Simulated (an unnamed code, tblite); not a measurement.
Cost and result up the ladder for cis-Fe(H2O)2(hfac)2 (C10H6F12FeO6) (35 atoms). Total charge 0; quintet. Geometry: PBE-D4/def2-SVP.

```xyz
35

Fe    0.2970   -0.4757   -0.0999
O     1.4528   -2.3040    0.4670
H     1.6423   -2.6063   -0.4468
H     0.6629   -2.8355    0.7090
O     0.9605   -1.3991   -2.1332
H     1.6441   -0.6906   -2.1988
H     0.3405   -1.2291   -2.8671
O     0.4380    0.4702    1.6236
C     1.3392    1.2739    2.0236
C     1.0973    1.8324    3.4380
F     1.0571    0.8253    4.3340
F    -0.0826    2.4820    3.4857
F     2.0658    2.6938    3.8211
C     2.4843    1.6835    1.3053
C     2.7468    1.2272    0.0066
C     4.0026    1.7130   -0.7326
F     3.6586    2.2867   -1.9061
F     4.8085    0.6636   -1.0105
F     4.7133    2.6090   -0.0191
O     2.0355    0.4073   -0.6746
H     3.1808    2.3879    1.7721
O    -1.1133   -1.9507    0.0813
C    -2.3582   -1.8766   -0.1989
C    -3.1525   -3.1391    0.1785
F    -2.6298   -4.2156   -0.4508
F    -4.4565   -3.0527   -0.1565
F    -3.0730   -3.3586    1.5067
C    -3.0240   -0.7977   -0.8016
C    -2.3432    0.3874   -1.1538
C    -3.1235    1.5362   -1.8192
F    -2.6280    1.7687   -3.0557
F    -2.9984    2.6673   -1.1008
F    -4.4396    1.2596   -1.9451
O    -1.1061    0.6307   -0.9866
H    -4.0993   -0.8743   -0.9947
```

The unnamed code on 2 threads of AMD EPYC 7R13 on a shared host and a share (18 GiB) of an NVIDIA H100 80GB HBM3; xTB runs through tblite. Times are rough, summed over both states, and most runs start from the orbitals of an earlier one. PBE0-D4/def2-TZVP serves as the yardstick here, not as an exact answer. Differences are given only for rows in sets of like size (and for xTB, whose basis is part of the method), since another set adds its own error. The other state is a triplet at its own geometry.

The 6-31G sets use Cartesian d functions. The xTB rows come from tblite. B3LYP takes the VWN-RPA correlation. Correlated methods freeze 33 core orbitals; core or outer-core shells of Fe are correlated, in sets that lack core-valence functions. The rows differ in basis, and correlated rows in double-zeta sets carry the largest basis error. Single mean-field runs in def2-TZVP are fitted with def2-universal-jkfit. The name describes the quintet; other states may take another shape.

Run but left out: HF/6-31G, HF/def2-SVP, MP2/def2-SVP (triplet: ⟨S²⟩ 2.36 to 2.42, where a pure state has 2.00).

Correlated methods converge slowly with the basis, most of all in double-zeta sets.

xTB has no spin-polarisation term.

| level | functions | wall time | triplet − quintet (eV) | difference from PBE0-D4/def2-TZVP (eV) | remarks |
| --- | --- | --- | --- | --- | --- |
| GFN2-xTB | 127 | – | -1.54 | -2.63 | – |
| GFN1-xTB | 133 | – | -1.39 | -2.48 | – |
| PBE-D4/def2-TZVP | 949 | 26 s | 0.32 | -0.77 | spin-contaminated (⟨S²⟩ 2.13) (triplet) |
| revPBE-D4/def2-TZVP | 949 | 26 s | 0.40 | -0.69 | spin-contaminated (⟨S²⟩ 2.13) (triplet) |
| RPA@PBE/def2-SVP | 453 | 31 s | 1.02 | – | spin-contaminated (⟨S²⟩ 2.13) (triplet) |
| B3LYP-D4/6-31G | 293 | 32 s | 0.83 | – | – |
| r2SCAN-D4/def2-TZVP | 949 | 34 s | 0.77 | -0.32 | spin-contaminated (⟨S²⟩ 2.17) (triplet), spin-contaminated (⟨S²⟩ 6.14) (quintet) |
| PBE0-D4/def2-TZVP (with forces) | 949 | 42 s | 1.09 | 0.00 | – |
| BHLYP-D4/def2-TZVP | 949 | 46 s | 1.51 | 0.43 | – |
| B97M-V/def2-TZVP (with forces) | 949 | 53 s | 0.68 | -0.41 | – |
